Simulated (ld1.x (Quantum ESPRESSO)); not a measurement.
## Building the TM potential for copper (PBEsol, fully relativistic).

Input for ld1.x (Quantum ESPRESSO) 7.5:

```
&input
   title='Cu', zed=29., rel=2, dft='PBESOL', iswitch=3,
   config='[Ar] 3d9 4s2 4p0', rel_dist='average',
   nld=5, rlderiv=1.75, eminld=-8.0, emaxld=5.0, deld=0.04
 /
 &inputp
   pseudotype=2, tm=.true., lloc=0,
   nlcc=.false.,
   file_pseudopw='Cu.UPF', file_wfcaegen='ae.wfc', file_wfcncgen='nc.wfc', file_beta='beta', file_chi='chi'
 /
3
3P  2  1   6.00   0.00  0.75  0.75  0.0
3D  3  2   9.00   0.00  1.45  1.45  0.0
4S  1  0   2.00   0.00  1.60  1.60  0.0
 &test
   configts(1)='3p6 3d9 4s2 4p0'
 /
```

Command:

```bash
ld1.x < Cu.in > Cu.out
```

Resulting log (shortened: banner, matrices, multipoles, cross overlaps and the repeated all-electron block are left out):

```
Program LD1 v.7.5
     --------------------------- All-electron run ----------------------------

     Cu
     dirac relativistic calculation

     atomic number is 29.00
     dft =PBESOL   lsd =0 sic =0 latt =0  beta=0.20 tr2=1.0E-14
     Exchange-correlation= PBESOL
                           (   1   4  10   8   0   0   0)
     mesh =1199 r(mesh) = 100.25372 a.u. xmin = -7.00 dx = 0.01250
     1 Ry =  13.60569312 eV, c = 137.03599908

     n l j   nl                  e(Ry)          e(Ha)          e(eV)
     Spin orbit split results
     1 0 0.5 1S 1( 2.00)      -650.1641      -325.0821     -8845.9338
     2 0 0.5 2S 1( 2.00)       -78.4142       -39.2071     -1066.8791
     2 1 0.5 2P 1( 2.00)       -68.7619       -34.3809      -935.5531
     2 1 1.5 2P 1( 4.00)       -67.2581       -33.6290      -915.0927
     3 0 0.5 3S 1( 2.00)        -8.7955        -4.3977      -119.6685
     3 1 0.5 3P 1( 2.00)        -5.7993        -2.8996       -78.9035
     3 1 1.5 3P 1( 4.00)        -5.6072        -2.8036       -76.2903
     3 2 1.5 3D 1( 3.60)        -0.7146        -0.3573        -9.7223
     3 2 2.5 3D 1( 5.40)        -0.6930        -0.3465        -9.4282
     4 0 0.5 4S 1( 2.00)        -0.4286        -0.2143        -5.8309
     4 1 0.5 4P 1( 0.00)        -0.0863        -0.0431        -1.1740
     4 1 1.5 4P 1( 0.00)        -0.0820        -0.0410        -1.1161
     Averaged results
     1 0     1S 1( 2.00)      -650.1641      -325.0821     -8845.9338
     2 0     2S 1( 2.00)       -78.4142       -39.2071     -1066.8791
     2 1     2P 1( 6.00)       -67.7593       -33.8797      -921.9128
     3 0     3S 1( 2.00)        -8.7955        -4.3977      -119.6685
     3 1     3P 1( 6.00)        -5.6713        -2.8356       -77.1613
     3 2     3D 1( 9.00)        -0.7016        -0.3508        -9.5458
     4 0     4S 1( 2.00)        -0.4286        -0.2143        -5.8309
     4 1     4P 1( 0.00)        -0.0834        -0.0417        -1.1354

     final scf error:  3.6E-15 reached in  35 iterations

     Etot =   -3306.941700 Ry,   -1653.470850 Ha,  -44993.233941 eV

     Ekin =    3363.987331 Ry,    1681.993666 Ha,   45769.379296 eV
     Encl =   -7964.425227 Ry,   -3982.212613 Ha, -108361.525535 eV
     Eh   =    1425.421364 Ry,     712.710682 Ha,   19393.845655 eV
     Exc  =    -131.925168 Ry,     -65.962584 Ha,   -1794.933358 eV

     normalization and overlap integrals

     s(1S/1S) =  1.000000  <r> =   0.0522  <r2> =    0.0037  r(max) =   0.0341
     s(2S/2S) =  1.000000  <r> =   0.2352  <r2> =    0.0653  r(max) =   0.1960
     s(2P/2P) =  1.000000  <r> =   0.2043  <r2> =    0.0513  r(max) =   0.1565
     s(2P/2P) =  1.000000  <r> =   0.2076  <r2> =    0.0528  r(max) =   0.1585
     s(3S/3S) =  1.000000  <r> =   0.7097  <r2> =    0.5824  r(max) =   0.6112
     s(3P/3P) =  1.000000  <r> =   0.7378  <r2> =    0.6436  r(max) =   0.6112
     s(3P/3P) =  1.000000  <r> =   0.7483  <r2> =    0.6621  r(max) =   0.6189
     s(3D/3D) =  1.000000  <r> =   0.9537  <r2> =    1.2362  r(max) =   0.5961
     s(3D/3D) =  1.000000  <r> =   0.9620  <r2> =    1.2600  r(max) =   0.5961
     s(4S/4S) =  1.000000  <r> =   2.7155  <r2> =    8.6459  r(max) =   2.1602
     s(4P/4P) =  1.000000  <r> =   4.2547  <r2> =   22.3020  r(max) =   3.0655
     s(4P/4P) =  1.000000  <r> =   4.3349  <r2> =   23.1593  r(max) =   3.1040

     ------------------------ End of All-electron run ------------------------

     --------------------- Generating NC pseudopotential ---------------------

      Generating local pot.: lloc=0, matching radius rcloc =   1.6000

     Fully relativistic calculation: |psi|^2

     Wfc 3P LC norm =  0.99958802 SC norm =  0.00041182 missing  0.00000017

     Wfc 3P LC norm =  0.99959720 SC norm =  0.00040220 missing  0.00000059

     Wfc 3D LC norm =  0.99973276 SC norm =  0.00026722 missing  0.00000002

     Wfc 3D LC norm =  0.99973570 SC norm =  0.00025966 missing  0.00000464

      Wfc   3P  rcut= 0.747  Using Troullier-Martins method

      Wfc   3P  rcut= 0.747  Using Troullier-Martins method

      Wfc   3D  rcut= 1.466  Using Troullier-Martins method

      Wfc   3D  rcut= 1.466  Using Troullier-Martins method

     ------------------- End of pseudopotential generation -------------------

     Computing logarithmic derivative in   1.75764
     Message from routine run_pseudo:
     Warning: convergence not achieved
     Computing logarithmic derivative in   1.75764
     Computing the partial wave expansion
       no projector for channel:   0
     R is outside the sphere for l=    1 j= 0.50
     R is outside the sphere for l=    1 j= 1.50
     R is outside the sphere for l=    2 j= 1.50
     R is outside the sphere for l=    2 j= 2.50

     ---------------------- Testing the pseudopotential ----------------------

     Cu
     dirac relativistic calculation

     atomic number is 29.00   valence charge is 17.00
     dft =PBESOL   lsd =0 sic =0 latt =0  beta=0.20 tr2=1.0E-14
     mesh =1199 r(mesh) = 100.25372 xmin = -7.00 dx = 0.01250

     n l  j  nl             e AE (Ry)       e PS (Ry)    De AE-PS (Ry)
     2 1 0.5 3P   1( 2.00)       -5.79930       -5.79925       -0.00005
     2 1 1.5 3P   1( 4.00)       -5.60723       -5.60758        0.00035
     3 2 1.5 3D   1( 3.60)       -0.71457       -0.71457       -0.00000
     3 2 2.5 3D   1( 5.40)       -0.69296       -0.69297        0.00001
     1 0 0.5 4S   1( 2.00)       -0.42857       -0.42856       -0.00000
     3 1 0.5 4P   1( 0.00)       -0.08628       -0.04984       -0.03644  !
     3 1 1.5 4P   1( 0.00)       -0.08203       -0.04846       -0.03357  !

     eps = 7.6E-13  iter =201

     Etot =   -3306.941700 Ry,   -1653.470850 Ha,  -44993.233941 eV
     Etotps =  -290.731555 Ry,    -145.365778 Ha,   -3955.604319 eV

     Ekin =     191.464703 Ry,      95.732351 Ha,    2605.009993 eV
     Encl =    -469.589064 Ry,    -234.794532 Ha,   -6389.084699 eV
     Ehrt =     258.823716 Ry,     129.411858 Ha,    3521.476057 eV
     Ecxc =     -30.016726 Ry,     -15.008363 Ha,    -408.398363 eV
     Epseu=    -241.414184 Ry,    -120.707092 Ha,   -3284.607307 eV

     ---------------------- End of pseudopotential test ----------------------
```

Generation and configuration tests took about 2.3 s on one core of a shared server CPU.

Transferability test of the new file with ld1.x, input:

```
&input
   title='Cu', zed=29., rel=2, dft='PBESOL', iswitch=2,
   config='[Ar] 3d9 4s2 4p0', rel_dist='average'
 /
 &test
   file_pseudo='Cu.UPF', nconf=8,
   configts(1)='3p6 3d9 4s2 4p0',
   configts(2)='3p6 3d10 4s1 4p0',
   configts(3)='3p6 3d10 4s0 4p0',
   configts(4)='3p6 3d9 4s0 4p0',
   configts(5)='3p5 3d10 4s1 4p0',
   configts(6)='3p6 3d8 4s0 4p0',
   configts(7)='3p6 3d10 4s0 4p1',
   configts(8)='3p6 3d7 4s0 4p0'
 /
```

```bash
ld1.x < Cu.test.in > Cu.test.out
```

Pseudopotential blocks of its output, shortened (energy terms left out; the distinct warnings before each block abridged to one line each):

```
     Warning: convergence not achieved
     ---------------------- Testing the pseudopotential ----------------------

     n l  j  nl             e AE (Ry)       e PS (Ry)    De AE-PS (Ry)
     2 1 0.5 3P   1( 2.00)       -5.79930       -5.79925       -0.00005
     2 1 1.5 3P   1( 4.00)       -5.60723       -5.60758        0.00035
     3 2 1.5 3D   1( 3.60)       -0.71457       -0.71457       -0.00000
     3 2 2.5 3D   1( 5.40)       -0.69296       -0.69297        0.00001
     1 0 0.5 4S   1( 2.00)       -0.42857       -0.42856       -0.00000
     3 1 0.5 4P   1( 0.00)       -0.08628       -0.04984       -0.03644  !
     3 1 1.5 4P   1( 0.00)       -0.08203       -0.04846       -0.03357  !

     eps = 1.3E-12  iter =201

     Etot =   -3306.941700 Ry,   -1653.470850 Ha,  -44993.233941 eV
     Etotps =  -290.731555 Ry,    -145.365778 Ha,   -3955.604319 eV

     ---------------------- End of pseudopotential test ----------------------

          Warning: convergence not achieved
     Warning: n=2, l=1 expected 0 nodes, found 1
     ---------------------- Testing the pseudopotential ----------------------

     n l  j  nl             e AE (Ry)       e PS (Ry)    De AE-PS (Ry)
     2 1 0.5 3P   1( 2.00)       -5.41814       -5.38289       -0.03524  !
     2 1 1.5 3P   1( 4.00)       -5.22827       -5.19426       -0.03402  !
     3 2 1.5 3D   1( 4.00)       -0.38390       -0.36734       -0.01656  !
     3 2 2.5 3D   1( 6.00)       -0.36404       -0.34771       -0.01633  !
     1 0 0.5 4S   1( 1.00)       -0.33869       -0.34336        0.00468
     3 1 0.5 4P   1( 0.00)       -0.04858       -0.02849       -0.02009  !
     3 1 1.5 4P   1( 0.00)       -0.04592       -0.02759       -0.01833  !

     eps = 5.8E-11  iter =201

     Etot =   -3307.087672 Ry,   -1653.543836 Ha,  -44995.219995 eV
     Etotps =  -290.865588 Ry,    -145.432794 Ha,   -3957.427934 eV
     dEtot_ae =      -0.145972 Ry
     dEtot_ps =      -0.134033 Ry,   Delta E=      -0.011939 Ry

     ---------------------- End of pseudopotential test ----------------------

          ---------------------- Testing the pseudopotential ----------------------

     n l  j  nl             e AE (Ry)       e PS (Ry)    De AE-PS (Ry)
     2 1 0.5 3P   1( 2.00)       -6.05059       -6.00186       -0.04873  !
     2 1 1.5 3P   1( 4.00)       -5.86141       -5.81415       -0.04726  !
     3 2 1.5 3D   1( 4.00)       -1.01475       -0.99140       -0.02335  !
     3 2 2.5 3D   1( 6.00)       -0.99465       -0.97158       -0.02308  !
     1 0 0.5 4S   1( 0.00)       -0.86538       -0.87164        0.00627  !
     3 1 0.5 4P   1( 0.00)       -0.47440       -0.41600       -0.05840  !
     3 1 1.5 4P   1( 0.00)       -0.46765       -0.41323       -0.05441  !

     eps = 5.5E-15  iter = 10

     Etot =   -3306.492047 Ry,   -1653.246024 Ha,  -44987.116109 eV
     Etotps =  -290.264417 Ry,    -145.132208 Ha,   -3949.248579 eV
     dEtot_ae =       0.449652 Ry
     dEtot_ps =       0.467138 Ry,   Delta E=      -0.017486 Ry

     ---------------------- End of pseudopotential test ----------------------

          ---------------------- Testing the pseudopotential ----------------------

     n l  j  nl             e AE (Ry)       e PS (Ry)    De AE-PS (Ry)
     2 1 0.5 3P   1( 2.00)       -7.28836       -7.27526       -0.01309  !
     2 1 1.5 3P   1( 4.00)       -7.09699       -7.08460       -0.01240  !
     3 2 1.5 3D   1( 3.60)       -2.18902       -2.18518       -0.00384
     3 2 2.5 3D   1( 5.40)       -2.16693       -2.16313       -0.00381
     1 0 0.5 4S   1( 0.00)       -1.62758       -1.62981        0.00223
     3 1 0.5 4P   1( 0.00)       -1.12006       -0.98704       -0.13302  !
     3 1 1.5 4P   1( 0.00)       -1.10748       -0.98189       -0.12559  !

     eps = 9.4E-15  iter = 10

     Etot =   -3304.925527 Ry,   -1652.462763 Ha,  -44965.802515 eV
     Etotps =  -288.714025 Ry,    -144.357012 Ha,   -3928.154424 eV
     dEtot_ae =       2.016173 Ry
     dEtot_ps =       2.017530 Ry,   Delta E=      -0.001357 Ry

     ---------------------- End of pseudopotential test ----------------------

          Warning: convergence not achieved
     ---------------------- Testing the pseudopotential ----------------------

     n l  j  nl             e AE (Ry)       e PS (Ry)    De AE-PS (Ry)
     2 1 0.5 3P   1( 1.67)       -6.57065       -6.59876        0.02811  !
     2 1 1.5 3P   1( 3.33)       -6.37806       -6.40513        0.02707  !
     3 2 1.5 3D   1( 4.00)       -1.46124       -1.47905        0.01782  !
     3 2 2.5 3D   1( 6.00)       -1.43908       -1.45658        0.01749  !
     1 0 0.5 4S   1( 1.00)       -1.00553       -1.00142       -0.00411
     3 1 0.5 4P   1( 0.00)       -0.56864       -0.48227       -0.08637  !
     3 1 1.5 4P   1( 0.00)       -0.56002       -0.47901       -0.08102  !

     eps = 1.2E-13  iter =201

     Etot =   -3301.249996 Ry,   -1650.624998 Ha,  -44915.794367 eV
     Etotps =  -285.036604 Ry,    -142.518302 Ha,   -3878.120562 eV
     dEtot_ae =       5.691704 Ry
     dEtot_ps =       5.694951 Ry,   Delta E=      -0.003247 Ry

     ---------------------- End of pseudopotential test ----------------------

          ---------------------- Testing the pseudopotential ----------------------

     n l  j  nl             e AE (Ry)       e PS (Ry)    De AE-PS (Ry)
     2 1 0.5 3P   1( 2.00)       -8.77406       -8.82936        0.05530  !
     2 1 1.5 3P   1( 4.00)       -8.57884       -8.63377        0.05494  !
     3 2 1.5 3D   1( 3.20)       -3.60689       -3.64311        0.03622  !
     3 2 2.5 3D   1( 4.80)       -3.58267       -3.61867        0.03600  !
     1 0 0.5 4S   1( 0.00)       -2.51712       -2.52738        0.01026  !
     3 1 0.5 4P   1( 0.00)       -1.90702       -1.67580       -0.23122  !
     3 1 1.5 4P   1( 0.00)       -1.88812       -1.66823       -0.21989  !

     eps = 3.7E-16  iter =  9

     Etot =   -3302.059665 Ry,   -1651.029833 Ha,  -44926.810480 eV
     Etotps =  -285.832673 Ry,    -142.916337 Ha,   -3888.951636 eV
     dEtot_ae =       4.882034 Ry
     dEtot_ps =       4.898882 Ry,   Delta E=      -0.016847 Ry

     ---------------------- End of pseudopotential test ----------------------

          ---------------------- Testing the pseudopotential ----------------------

     n l  j  nl             e AE (Ry)       e PS (Ry)    De AE-PS (Ry)
     2 1 0.5 3P   1( 2.00)       -5.57594       -5.57653        0.00060
     2 1 1.5 3P   1( 4.00)       -5.38645       -5.38855        0.00209
     3 2 1.5 3D   1( 4.00)       -0.53966       -0.56346        0.02379  !
     3 2 2.5 3D   1( 6.00)       -0.51966       -0.54368        0.02402  !
     1 0 0.5 4S   1( 0.00)       -0.44532       -0.48134        0.03602  !
     3 1 0.5 4P   1( 0.33)       -0.12769       -0.11937       -0.00832  !
     3 1 1.5 4P   1( 0.67)       -0.12408       -0.11797       -0.00611  !

     eps = 6.9E-15  iter = 18

     Etot =   -3306.781190 Ry,   -1653.390595 Ha,  -44991.050097 eV
     Etotps =  -290.525849 Ry,    -145.262925 Ha,   -3952.805550 eV
     dEtot_ae =       0.160510 Ry
     dEtot_ps =       0.205706 Ry,   Delta E=      -0.045196 Ry

     ---------------------- End of pseudopotential test ----------------------

          Warning: n=3, l=2 expected 0 nodes, found 1
     ---------------------- Testing the pseudopotential ----------------------

     n l  j  nl             e AE (Ry)       e PS (Ry)    De AE-PS (Ry)
     2 1 0.5 3P   1( 2.00)      -10.45537      -10.58506        0.12969  !
     2 1 1.5 3P   1( 4.00)      -10.25477      -10.38307        0.12830  !
     3 2 1.5 3D   1( 2.80)       -5.22635       -5.29644        0.07009  !
     3 2 2.5 3D   1( 4.20)       -5.19988       -5.26957        0.06969  !
     1 0 0.5 4S   1( 0.00)       -3.51349       -3.55403        0.04054  !
     3 1 0.5 4P   1( 0.00)       -2.81193       -2.45548       -0.35645  !
     3 1 1.5 4P   1( 0.00)       -2.78640       -2.44555       -0.34086  !

     eps = 1.1E-15  iter =  9

     Etot =   -3297.673782 Ry,   -1648.836891 Ha,  -44867.137501 eV
     Etotps =  -281.392181 Ry,    -140.696091 Ha,   -3828.535662 eV
     dEtot_ae =       9.267917 Ry
     dEtot_ps =       9.339374 Ry,   Delta E=      -0.071457 Ry

     ---------------------- End of pseudopotential test ----------------------
```
